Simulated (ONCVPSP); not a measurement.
**PBEsol ONCV dataset for bismuth, scalar-relativistic all-electron reference.**

ONCVPSP 4.0.1 input, shortened (lines: element, Z, core and valence counts, functional; n l f; lmax; l rc ep ncon nbas qcut; lloc lpopt rc5 dvloc0; l nproj debl; icmod fcfact rcfact), PBEsol, scalar-relativistic:

```
  Bi 83.00   13    2  -116133      upf
    1    0    2.00
    2    0    2.00
    2    1    6.00
    3    0    2.00
    3    1    6.00
    3    2   10.00
    4    0    2.00
    4    1    6.00
    4    2   10.00
    4    3   14.00
    5    0    2.00
    5    1    6.00
    5    2   10.00
    6    0    2.00
    6    1    3.00
    2
    0    1.80    0.00    5    9    4.40
    1    2.25    0.00    4    9    2.90
    2    1.80    0.33    4    8    5.70
    2    5    1.80    0.00
    0    2    0.60
    1    3    1.70
    2    0    1.70
    1    0.30    0.00
```

All-electron outer shells of the reference configuration (PBEsol, scalar-relativistic, ld1.x):

```tsv
shell	level (eV)	outermost node (bohr)	outermost maximum (bohr)
5p	-95.82	0.48	0.86
5d	-27.06	0.51	1.03
6s	-14.53	0.98	1.86
6p	-4.60	1.14	2.44
```

Task: Does the generator finish with these settings?

Result: No. ONCVPSP 4.0.1 stopped with "ERROR pspot: first pseudo wave function has node, program will stop": the optimised pseudo-wave of the first projector has a node, so the radial equation cannot be inverted for a potential. It happened in the s channel.

The ONCVPSP run behind this lasted 0.3 s of wall time on one thread (processor not recorded).
